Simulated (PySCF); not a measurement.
Stepwise substitution at one centre (Sn OCH3-C2H5). All species are isolated molecules in the gas phase. One relaxed conformer stands for each flexible species; it need not be the lowest. Strings in code marks are SMILES.

All values below come from PBE0-D4/def2-TZVP // PBE0-D4/def2-SVP in PySCF. All candidates: neutral, multiplicity 1. Delta-SCF ions had no search for a lower state. Excitations are Tamm–Dancoff values on a coarser integration grid. The basis has no diffuse functions, so Rydberg states are missing or too high.

```yaml
vertical ionisation energy (Delta-SCF): 8.76 eV
HOMO–LUMO gap: 7.08 eV
T1 excitation (TDA): 5.29 eV
```

### Question
Name which member has these values.
A. `C[O][Sn]([O]C)([O]C)[O]C`
B. `C[CH2][Sn]([CH2]C)([O]C)[O]C`
C. `C[CH2][Sn]([O]C)([O]C)[O]C`

### Answer
B, `C[CH2][Sn]([CH2]C)([O]C)[O]C`. The others give `C[O][Sn]([O]C)([O]C)[O]C`: 9.58 eV, 6.30 eV, 4.41 eV; `C[CH2][Sn]([O]C)([O]C)[O]C`: 9.10 eV, 6.69 eV, 4.85 eV
